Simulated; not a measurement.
Consider the ligand exchange at the Si–Br bond: `[SiH3][SiH](Cl)Br` + `C=N` → `C=N[SiH]([SiH3])Cl` + HBr.

Isolated molecules relaxed with PBE0-D4/def2-TZVP; ΔE leaves out vibrations. CBS: MP2 limit from def2 TZ/QZ plus the TZ coupled-cluster correction, frozen cores. This one scheme is used for every species. Functionals use def2-TZVPP. B3LYP here is the variant with VWN-RPA as its local correlation; programs differ in this. For Br outer-core shells are correlated without core-valence functions, which leaves a few kJ/mol of doubt a bond. Scalar relativity is left out up to krypton. One conformer a species, not always the lowest.

```tsv
level	ΔE (kJ/mol)	difference from CCSD(T)/CBS
PBE-D4	43.8	-3.1
B3LYP-D4	39.1	-7.8
ωB97X-V	43.8	-3.1
ωB97M-V	44.3	-2.6
PBE	45.7	-1.2
r2SCAN	43.8	-3.1
PBE0	47.8	0.9
B3LYP	41.6	-5.3
HF/def2-TZVPP	45.4	-1.5
SCS-MP2/def2-TZVPP	43.1	-3.8
CCSD/def2-TZVPP	42.9	-4.0
CCSD(T)/def2-TZVPP	42.1	-4.8
HF/def2-QZVPP	44.5	-2.4
SCS-MP2/def2-QZVPP	45.2	-1.7
MP2/CBS(def2)	48.6	1.7
CCSD/CBS(def2)	47.6	0.7
CCSD(T)/CBS	46.9	0
```

Largest T1 diagnostic among the species: 0.013.

CCSD(T)/CBS has its own doubt, a few kJ/mol and more with outer-core shells, so smaller differences from it don't rank the levels.

Wall times of runs on species here (2 to 11 atoms): PBE-D4/def2-TZVPP single point (4 runs), 0.55 to 3 s each; CCSD(T)/def2-TZVPP single point (4 runs), 0.89 s to 2.7 min each. They ran on 2 to 4 threads of various AMD EPYC and Arm Neoverse processors (where recorded). Some hosts were shared, and the program was a development build.
